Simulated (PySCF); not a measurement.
Geometries of 2 isomers of C4H7N2Si (doublet state), from PBE0-D3(BJ)/def2-SVP geometry optimisation, gas phase (PySCF 2.14.0). One conformer each, no zero-point energy, no frequencies.

Question: Which isomer lies lower at this level?
A.
```xyz
14
angstrom
Si    -2.574   -0.854    0.893
C     -1.310   -0.074   -0.308
C      0.062   -0.230    0.193
C      0.833    0.707    1.031
N      1.999    0.181    1.304
C      1.946   -1.036    0.666
N      0.810   -1.313   -0.001
H     -3.948   -0.640    0.346
H     -2.299   -2.312    1.030
H     -2.465   -0.192    2.227
H     -1.425   -0.600   -1.269
H     -1.580    0.986   -0.435
H      0.521    1.694    1.384
H      2.786   -1.734    0.702
```
B.
```xyz
14
angstrom
Si    -2.514   -0.626    0.602
C     -1.420   -0.450   -0.952
C     -0.064    0.028   -0.576
C      0.541    1.266   -0.664
N      1.802    1.232   -0.143
C      1.980    0.002    0.268
N      0.881   -0.767    0.033
H     -1.910   -1.634    1.537
H     -2.620    0.694    1.301
H     -1.385   -1.407   -1.499
H     -1.889    0.282   -1.625
H      0.116    2.175   -1.090
H      2.879   -0.395    0.738
H      0.769   -1.744    0.268
```

Answer: B. That is `[SiH2]Cc1cnc[nH]1` [radical], 7.3 kcal/mol below the other.

```json
{"SMILES": "[SiH2]Cc1cnc[nH]1", "atoms numbered as above": "[SiH2:1][CH2:2][c:3]1[cH:4][n:5][cH:6][nH:7]1", "E (Eh)": "-554.88162", "relative (kcal/mol)": "0.0", "relative (kJ/mol)": "0.0", "dipole (D)": "3.46", "⟨S²⟩": "0.752"}
{"SMILES": "[SiH3]CC1=CN=C[N]1", "atoms numbered as above": "[SiH3:1][CH2:2][C:3]1=[CH:4][N:5]=[CH:6][N:7]1", "E (Eh)": "-554.86999", "relative (kcal/mol)": "7.3", "relative (kJ/mol)": "30.5", "dipole (D)": "2.45", "⟨S²⟩": "0.769"}
```

Timing: of two timed runs behind this (PBE0-D3(BJ)/def2-SVP geometry optimisation; inputs of 14 atoms), the shorter took 2.1 min of wall time and the longer 3.9 min, on one thread (processor not recorded).
